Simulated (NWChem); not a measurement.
```
             SMILES         formula  geometry optimised at
-  ----------------  --------------  ---------------------
A      [Cl][Sn][Cl]  SnCl2, singlet    PBE-D3(BJ)/def2-SVP
B  N(=C/C#N)/[SiH3]        C2H4N2Si          PBE0/def2-SVP
C    N#C/N=C\[SiH3]        C2H4N2Si          PBE0/def2-SVP
D    C1=N[SiH2]N=C1        C2H4N2Si          PBE0/def2-SVP
```

**Question.** Rank by dipole moment, lowest first, as NWChem gives it at PW6B95/def2-TZVP; def2 core potentials past Kr. Flexible species stand in one conformer each, which need not be the lowest.

**Answer.** D (1.13 D), B (1.97 D), A (3.61 D), C (4.49 D)
